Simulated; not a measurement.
All-electron atom: the silver ion Ag4+ in [Ar] 3d10 4s1 4p6 4d7 4f1 (not the ground configuration).

All-electron calculation, scalar-relativistic Kohn-Sham, PBE, spin-polarised, spherical densities, finite nucleus; open shells are filled with parallel spins first (spin-orbit coupling, left out, can overturn this in heavy ions); Fermi nuclear charge, rms radius 4.5454 fm. Program: a radial shooting solver on a logarithmic mesh with Libxc functionals.

Energy parts (eV):
| part | energy |
|---|---|
| total | -144404.633 |
| kinetic | 150020.018 |
| electron-nucleus | -346229.135 |
| Hartree | 55797.568 |
| exchange-correlation | -3993.085 |

Orbitals (lengths in bohr, moments of r in powers of bohr; <r^-3> diverges for s and p1/2):
orbital  occ.  eigenvalue (eV)  <r^-3>
1s up       1        -25400.60       -
1s down     1        -25400.29       -
2s up       1        -3800.274       -
2s down     1        -3799.330       -
2p up       3        -3416.104    3778
2p down     3        -3415.328    3779
3s up       1        -753.2557       -
3s down     1        -752.5438       -
3p up       3        -627.0936   676.4
3p down     3        -626.3124   676.3
3d up       5        -428.2953   92.46
3d down     5        -427.2791   92.49
4s up       1        -161.4895       -
4s down     0        -157.0637       -
4p up       3        -123.8385   120.3
4p down     3        -119.4405   120.3
4d up       5         -68.3731   11.83
4d down     2         -64.2683   11.63
4f up       1         -21.7447  0.4030

The highest occupied level is 4f up at -21.745 eV. The configuration is held as typed, so some empty levels lie below it. The electron density at the nucleus is 1.491e+05 e/bohr^3 (large components only). The density falls to 0.001 e/bohr^3 at r = 3.61 bohr. Summed over all electrons, <r^2> = 27.95 bohr^2, which gives a Langevin (diamagnetic) susceptibility term of -22.1 x 10^-6 cm^3/mol. The spin density at the nucleus is 273.2 e/bohr^3 (1s 1.1, 2s -1.1, 3s 0.5, 4s 272.7).

The calculation behind this took 0.22 s of wall time on one thread (processor not recorded).
